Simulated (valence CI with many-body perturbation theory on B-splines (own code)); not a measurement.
Values are calculated unless marked as measured or tabulated.
**Ladder of approximations for Md59+**

Level of theory: relativistic CI+MBPT: six valence electrons over a frozen Dirac-Fock core [Kr], radial functions for each j: 7 s, 7 p, 8 d, 6 f, 4 g, 1 h, with the one-electron correlation potential Σ1, the two-electron term Σ2, the three-electron term Σ3, Breit, model QED; selected CI, second order for the rest, scaled by the run's own slope (own B-spline code, finite nucleus).

The last digits are not significant, and no measured levels were compared; by estimate large intervals hold to a few tenths of a per cent, small ones and those within an open d or f shell to about a per cent. Among the levels kept, up to 680 cm⁻¹ of a level comes from second order outside the variational space, and about a tenth of that is noise between levels of different J, which matters for small intervals. The list stops below the first excitations out of the core. Only levels of the ground parity were solved; by the run's estimate the other parity begins above the list, which can be wrong where configurations are misplaced.

Each rung adds one term. CI alone is the Dirac-Coulomb CI over the frozen core; QED comes last and gives the full result, which names the levels. Energies are above (4d3/2^4 4d5/2^2) J=4 on the same rung, in cm⁻¹.

Levels are named by their leading jj configuration (3d3/2^4 stands for four electrons in 3d with j = 3/2), which in mixed levels can hold well under half, so a name can repeat and another be missing. Letters in brackets count levels of one name in rising energy.

```
                    Level  CI alone
    (4d3/2^4 4d5/2^2) J=2     37019
    (4d3/2^4 4d5/2^2) J=0    130834
(4d3/2^3 4d5/2^3) J=3 [a]    705983
(4d3/2^3 4d5/2^3) J=4 [a]    711061
(4d3/2^3 4d5/2^3) J=1 [a]    728298
    (4d3/2^3 4d5/2^3) J=5    757604
    (4d3/2^3 4d5/2^3) J=6    763678
(4d3/2^3 4d5/2^3) J=2 [a]    786627
(4d3/2^3 4d5/2^3) J=3 [b]    796515
    (4d3/2^3 4d5/2^3) J=0    832847
(4d3/2^3 4d5/2^3) J=1 [b]    860956
(4d3/2^3 4d5/2^3) J=4 [b]    868646
(4d3/2^3 4d5/2^3) J=3 [c]    871860
(4d3/2^3 4d5/2^3) J=2 [b]    871044
(4d3/2^2 4d5/2^4) J=2 [a]   1438920
    (4d3/2^2 4d5/2^4) J=0   1448560
```

Task: What do these energies become with core correlation, Breit and QED?

Result: (4d3/2^4 4d5/2^2) J=2 37732 (+713); (4d3/2^4 4d5/2^2) J=0 134771 (+3937); (4d3/2^3 4d5/2^3) J=3 [a] 703780 (-2202); (4d3/2^3 4d5/2^3) J=4 [a] 706606 (-4456); (4d3/2^3 4d5/2^3) J=1 [a] 727784 (-514); (4d3/2^3 4d5/2^3) J=5 747524 (-10080); (4d3/2^3 4d5/2^3) J=6 750567 (-13111); (4d3/2^3 4d5/2^3) J=2 [a] 780186 (-6441); (4d3/2^3 4d5/2^3) J=3 [b] 788996 (-7519); (4d3/2^3 4d5/2^3) J=0 824763 (-8084); (4d3/2^3 4d5/2^3) J=1 [b] 855200 (-5756); (4d3/2^3 4d5/2^3) J=4 [b] 858754 (-9891); (4d3/2^3 4d5/2^3) J=3 [c] 863029 (-8831); (4d3/2^3 4d5/2^3) J=2 [b] 863859 (-7185); (4d3/2^2 4d5/2^4) J=2 [a] 1433920 (-5003); (4d3/2^2 4d5/2^4) J=0 1445850 (-2709).

Task: How does the ionisation energy move along the ladder, and which term matters most?

Result: CI alone 3841.7, + Σ1 3844.6, + Σ2 3849.3, + Σ3 3849.2, + Breit 3846.9, + QED 3847.0 eV. The largest step is Σ2, 4.7 eV. NIST lists 3845 ± 7 eV (theoretical).

The calculation behind this took 18 min (wall time) on one thread of Intel Xeon at 2.3 GHz. The host was shared with other jobs.
